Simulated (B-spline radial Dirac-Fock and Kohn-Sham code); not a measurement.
Calculated with a B-spline atomic structure program, using Dirac-Fock ΔSCF + Breit + QED. Free neutral atoms.

Question: Order these X-ray lines by photon energy, lowest first.
A. Ra Lβ6
B. Np Lγ1
C. Md Lβ3
D. Cm Lβ15
E. At Lγ2
F. Es Lγ2

Answer: A (14229.1 eV), E (16582.2 eV), D (18045.4 eV), B (20780.5 eV), C (22834.7 eV), F (25098.7 eV).
